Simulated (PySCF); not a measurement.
**Quadrupolar nuclei of `CC[Si@@H]1C[C@H](Cl)[SiH2]O1` in NMR**

C₄H₁₁ClOSi₂.
Geometry (GFN2-xTB, Å), atoms numbered from 1 in this order:
```xyz
19
C4H11ClOSi2 angstrom
C     -2.9375   -0.0748   -0.3025
C     -1.6988   -0.9323   -0.5309
Si    -0.2574   -0.4110    0.5768
C      0.6037    1.2156    0.0631
C      2.0834    1.0055    0.3575
Cl     3.1039    2.1224   -0.6096
Si     2.5021   -0.8447    0.0529
O      1.0110   -1.4401    0.3448
H     -2.7284    0.9693   -0.5211
H     -3.2606   -0.1430    0.7329
H     -3.7588   -0.3990   -0.9386
H     -1.4136   -0.8775   -1.5832
H     -1.9452   -1.9753   -0.3317
H     -0.5530   -0.4657    2.0107
H      0.2289    2.1133    0.5538
H      0.4743    1.3657   -1.0115
H      2.2911    1.2762    1.3953
H      3.3926   -1.3853    1.0675
H      2.8524   -1.1102   -1.3337
```

Computed at PBE0/pcSseg-1 (PySCF, non-relativistic):

| atom | environment | nucleus | spin I | Q (b) | CQ = χzz (MHz) | η |
| --- | --- | --- | --- | --- | --- | --- |
| Cl6 | alkyl chlorine | 35Cl | 3/2 | -0.0817 | -74.257 | 0.024 |
| O8 | siloxane oxygen | 17O | 5/2 | -0.0256 | -5.486 | 0.305 |

Q: Recover the principal values of the field gradient from CQ = 234.96 MHz × Q × Vzz, η = (Vxx − Vyy)/Vzz and a zero trace.

A: Vxx = −Vzz(1 − η)/2 and Vyy = −Vzz(1 + η)/2, in au:

```csv
atom,Vxx (au),Vyy (au),Vzz (au),Vzz (10²¹ V/m²)
Cl6,-1.888,-1.980,3.868,37.59
O8,-0.317,-0.595,0.912,8.86
```

Q: Give the quadrupolar product PQ = |CQ|√(1 + η²/3), the quadrupolar frequency νQ = 3|CQ|/[2I(2I − 1)] and the Larmor frequency ν0 = |g| × 7.62259 MHz/T × B at 21.15 T, with g(35Cl) = 0.54792, g(17O) = −0.75752.

A: 
```json
{"atom": "Cl6", "PQ (MHz)": "74.26", "νQ (MHz)": "37.13", "ν0 (MHz)": "88.33", "νQ/ν0": "0.420"}
{"atom": "O8", "PQ (MHz)": "5.571", "νQ (MHz)": "0.823", "ν0 (MHz)": "122.13", "νQ/ν0": "0.007"}
```

For Cl6: PQ = 74.26 × 1.0001, νQ = 74.26 × 0.5000, ν0 = 4.1765 MHz/T × 21.15 T.

For Cl6 νQ isn't small against ν0, so the high-field expansions of solid-state NMR fail there at this field.

Q: Second-order quadrupolar shift of the central transition's centre of gravity (half-integer spins, νQ < ν0/10) at 21.15, 23.5 and 28.2 T.

A: From −(3/40)(PQ/ν0)²[I(I + 1) − 3/4]/[I(2I − 1)]², which goes as 1/B² (ppm):

```csv
site,21.15 T,23.5 T,28.2 T
17O at O8,-12.5,-10.1,-7.02
```

Q: Take a correlation time of 8 ps, isotropic tumbling and extreme narrowing. What quadrupolar relaxation rates and linewidths follow?

A: Rate = (3π²/10) PQ² τc (2I + 3)/[I²(2I − 1)], the same for T1 and T2; width = rate/π.

| site | spin factor (2I + 3)/[I²(2I − 1)] | 1/T1 (s⁻¹) | T1 (ms) | linewidth (Hz) |
| --- | --- | --- | --- | --- |
| 35Cl at Cl6 | 1.333 | 174000 | 0.00574 | 55400 |
| 17O at O8 | 0.320 | 235 | 4.25 | 74.9 |

Isolated species at its GFN2-xTB geometry (one conformer only). GFN2-xTB bond lengths can be off by several hundredths of an ångström, more for odd bonds, and the gradients follow them. These gradients aren't converged with respect to the basis.

The PBE0/pcSseg-1 NMR shielding run behind this (19 atoms in its input) took 71 s of wall time on one thread of Arm Neoverse N1, with a peak memory of 1 GiB. The host was shared, so the time is rough.
